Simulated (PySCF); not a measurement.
Compound: C3H5BO2.
Z-matrix (Å and degrees, PBE0-D3(BJ)/def2-SVP geometry), rows numbered from 1:
```
O 
B   1  1.3676
O   2  1.3583  1  118.90
C   2  1.5685  1  121.00  3  -179.97
C   4  1.5233  2  119.18  1   -28.82
C   5  1.2920  4   64.88  2   105.09
H   1  0.9643  2  110.94  3  -179.92
H   3  0.9637  2  111.50  1     0.12
H   4  1.1023  2  117.08  1  -179.79
H   5  1.0871  4  144.28  6   177.49
H   6  1.0872  4  144.36  5  -177.89
```

The closed-shell ground state was solved at several levels (PySCF, density fitting, gas phase, non-relativistic).

```tsv
level	basis functions	total energy (Eh)	HOMO (eV)	LUMO (eV)	gap (eV)	dipole (D)
PBE0/pcSseg-2	286	-292.4285	-7.26	-0.42	6.84	1.88
PBE0/pcSseg-1	127	-292.2812	-7.27	-0.27	7.00	1.92
wB97X-D/def2-SVPD	166	-292.3536	-9.16	1.48	10.64	1.92
```

Problem. What might B3LYP/pcJ-1 (212 basis functions) give for the same quantities?

Solution. Total energy -292.6640 Eh, HOMO -7.04 eV, LUMO -0.50 eV, gap 6.54 eV, dipole 1.93 D.

Problem. Over all these levels, which gives the widest orbital gap and which the narrowest?

Solution. wB97X-D/def2-SVPD (range-separated hybrid) has the widest, 10.64 eV, and B3LYP/pcJ-1 (global hybrid, 20 % exact exchange) the narrowest, 6.54 eV. Functional and basis both differ between the two, so the spread mixes both effects.

Problem. How far do the dipole and the HOMO energy spread over the levels?

Solution. The dipole runs from 1.88 to 1.93 D (mean 1.91 D) and the HOMO from -9.16 to -7.04 eV.

One conformer stands for the species.

The pairwise dispersion term of wB97X-D wasn't added to the energies; at a given geometry it leaves orbitals and properties as they are.

Wall times with 11 atoms in the input: PBE0/pcSseg-1 NMR shielding, 9.8 s; B3LYP/pcJ-1 indirect spin-spin coupling, 21 s; PBE0/pcSseg-2 NMR shielding, 31 s; TDDFT wB97X-D/def2-SVPD, 33 s. They ran on one thread (processor not recorded). This isn't a like-for-like benchmark.
